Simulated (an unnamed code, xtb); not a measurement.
Species: hydrogen selenide, H₂Se (charge 0, singlet). SMILES: [SeH2]

Atoms: Se1, H2, H3. Bonds: Se1-H2, Se1-H3.

Optimised bond lengths (Å) and angles (degrees) at several levels: GFN1-xTB with xtb; HF/def2-TZVP with the unnamed code; MP2/def2-TZVP with the unnamed code.

```json
[
 {"coordinate": "Se1-H2", "GFN1-xTB": "___", "HF/def2-TZVP": "1.454", "MP2/def2-TZVP": "1.462"},
 {"coordinate": "H2-Se1-H3", "GFN1-xTB": "___", "HF/def2-TZVP": "93.2", "MP2/def2-TZVP": "91.5"}
]
```

**Question.** Fill in the missing entries.

**Answer.** 
- Se1-H2, GFN1-xTB: 1.443
- H2-Se1-H3, GFN1-xTB: 92.0
